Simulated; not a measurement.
Saddle point of CH$_{6}$BFO, closed shell (CH₄O ([CH3][OH]) + BH₂F ([BH2][F]) → CH₅BO ([BH2][O][CH3]) + HF; bonds formed: F2–H5; dative contacts that become bonds: B1–O6; bonds broken: B1–F2, H5–O6), PBE0-D4/def2-TZVP structure:

```xyz
10
angstrom
B -0.0172 -1.2197 -0.0784
F 1.2977 -1.0290 -1.1350
H -1.0088 -1.1618 -0.7465
H 0.2510 -2.1866 0.5669
H 1.2668 -0.1988 -0.4373
O 0.4195 0.0587 0.5263
C -0.3963 1.2097 0.3518
H 0.1879 2.0859 0.6330
H -1.2679 1.1375 1.0039
H -0.7328 1.3040 -0.6845
```

Energies are electronic, without zero-point energy. Barriers and step energies count from the start structure reached by relaxing down the imaginary mode; all methods use the PBE0-D4 structures, on which another method's saddle can fall below an end. Computed with an electronic-structure code (basis: def2-TZVPP, with def2-QZVPP for the basis limit); correlated methods freeze the cores. B3LYP uses VWN-RPA correlation. Extrapolation: Hartree–Fock as exp(−7.88 √X), correlation as X^−2.97.

```json
{"method": "SPW92", "barrier (kJ/mol)": "?", "step energy (kJ/mol)": "34.0"}
{"method": "PBE-D4", "barrier (kJ/mol)": "82.0", "step energy (kJ/mol)": "16.0"}
{"method": "BLYP-D4", "barrier (kJ/mol)": "89.1", "step energy (kJ/mol)": "6.2"}
{"method": "r2SCAN-D4", "barrier (kJ/mol)": "92.5", "step energy (kJ/mol)": "24.0"}
{"method": "B97M-V", "barrier (kJ/mol)": "107.7", "step energy (kJ/mol)": "23.8"}
{"method": "PBE0-D4", "barrier (kJ/mol)": "94.3", "step energy (kJ/mol)": "19.6"}
{"method": "B3LYP-D4", "barrier (kJ/mol)": "?", "step energy (kJ/mol)": "10.8"}
{"method": "r2SCAN0-D4", "barrier (kJ/mol)": "100.5", "step energy (kJ/mol)": "24.8"}
{"method": "BHLYP-D4", "barrier (kJ/mol)": "112.4", "step energy (kJ/mol)": "15.5"}
{"method": "CAM-B3LYP-D4", "barrier (kJ/mol)": "98.8", "step energy (kJ/mol)": "16.5"}
{"method": "wB97X-V", "barrier (kJ/mol)": "99.0", "step energy (kJ/mol)": "20.8"}
{"method": "wB97M-V", "barrier (kJ/mol)": "98.4", "step energy (kJ/mol)": "21.3"}
{"method": "B2PLYP", "barrier (kJ/mol)": "99.1", "step energy (kJ/mol)": "12.5"}
{"method": "PBE-QIDH", "barrier (kJ/mol)": "100.2", "step energy (kJ/mol)": "21.5"}
{"method": "RPA on PBE", "barrier (kJ/mol)": "97.3", "step energy (kJ/mol)": "17.6"}
{"method": "HF", "barrier (kJ/mol)": "?", "step energy (kJ/mol)": "6.8"}
{"method": "MP2", "barrier (kJ/mol)": "96.5", "step energy (kJ/mol)": "17.2"}
{"method": "CCSD", "barrier (kJ/mol)": "107.7", "step energy (kJ/mol)": "17.4"}
{"method": "CCSD(T)", "barrier (kJ/mol)": "101.1", "step energy (kJ/mol)": "18.1"}
```

Q: Fill in the withheld barriers. (An estimate is asked for; the value comes from the calculation.)

A: By the calculation: B3LYP-D4 98.1; HF 137.0; SPW92 70.6 kJ/mol. Each is the energy of the saddle less that of the start structure, by the same method.

For comparison, the barrier by CCSD(T) at an estimated basis limit (MP2 extrapolated from triple and quadruple zeta, plus CCSD(T) − MP2 in triple zeta) is 102.1 kJ/mol.

No T1 diagnostic of these runs exceeds 0.013.

The step is the kind of ligand exchange by which a precursor binds to a hydroxyl group, or is hydrolysed, in atomic layer deposition of oxides.

Labels in which every atom is bracketed show which atoms are joined, not bond orders.

For scale, one of the runs: CCSD(T)/def2-TZVPP, 208 basis functions, launched by `dft run in.yaml --threads 4 --pin off --events-out ev --progress --plain --max-ram 9574MiB`. Time: 44 s of wall clock on 4 CPU threads of an AMD EPYC 7R43; the host was shared. Peak host memory: 3.1 GiB.
